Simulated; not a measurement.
The numbers below are computed, except where a source is named.
Task: Valence configurations of Lv I (all share [Rn]). Code: a radial shooting solver on a logarithmic mesh with Libxc functionals. Model: Dirac Kohn-Sham, PBE, spin-unpolarised, spherical densities, finite nucleus; open shells are shared between the two j in proportion to 2j + 1; Fermi nuclear charge, rms radius 6.12 fm (estimated from 0.836 A^(1/3) + 0.57 fm). Order these by energy: 5f13.5 6d9 7s2 7p5.5; 5f14 6d8 7s2 7p6; 5f13 6d9 7s2 7p6; 5f14 6d9 7s2 7p5; 5f14 6d10 7s2 7p4; 5f13 6d10 7s2 7p5; 5f14 6d10 7s1 7p5; 5f13.5 6d10 7s2 7p4.5; 5f12 6d10 7s2 7p6.

Result: From the lowest, in eV above it: 5f14 6d10 7s2 7p4 0.000; 5f14 6d10 7s1 7p5 15.057; 5f14 6d9 7s2 7p5 20.657; 5f14 6d8 7s2 7p6 43.488; 5f13.5 6d10 7s2 7p4.5 59.931; 5f13.5 6d9 7s2 7p5.5 82.357; 5f13 6d10 7s2 7p5 122.59; 5f13 6d9 7s2 7p6 146.80; 5f12 6d10 7s2 7p6 256.14. A standard periodic table (an extrapolation for this element) lists [Rn] 5f14 6d10 7s2 7p4 as the ground configuration; this level of theory agrees among the configurations tried. The energies are those of spherical spin-averaged densities, not of single terms.

Timing: 9 timed runs behind this needed 0.23 to 0.24 s of wall time each (median 0.23 s), on one thread (processor not recorded).
